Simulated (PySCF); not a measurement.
CH3AlBr2O. Atoms are numbered in the order given.

```xyz
8

Al    -0.3917     0.0034     0.0000
Br     0.2450    -2.1337     0.0000
Br     1.1281     1.6499     0.0000
O     -2.0309     0.3572     0.0000
C     -2.8849     1.4572     0.0000
H     -3.5358     1.4347    -0.8903
H     -3.5358     1.4347     0.8903
H     -2.3401     2.4185     0.0000
```
Charge 0, spin multiplicity 1.

The structure is a stationary point at PBE0-D3(BJ)/def2-SVP. Other conformers were not sampled.

Level of theory: PBE/def2-TZVP run with PySCF.

ESP charges are fitted to the potential on shells at 1.4 to 2.0 van der Waals radii. Atomic charges (e):

```
atom  Löwdin    IAO  meta-Löwdin  ESP fit  Mulliken
----  ------  -----  -----------  -------  --------
Al1    -0.71   0.93         0.89     0.60      0.48
Br2     0.33  -0.25        -0.25    -0.19     -0.18
Br3     0.31  -0.27        -0.27    -0.20     -0.20
O4      0.11  -0.62        -0.58    -0.36     -0.24
C5     -0.37  -0.20        -0.12    -0.02     -0.21
H6      0.11   0.14         0.12     0.07      0.12
H7      0.11   0.14         0.12     0.07      0.12
H8      0.11   0.13         0.10     0.04      0.12
```
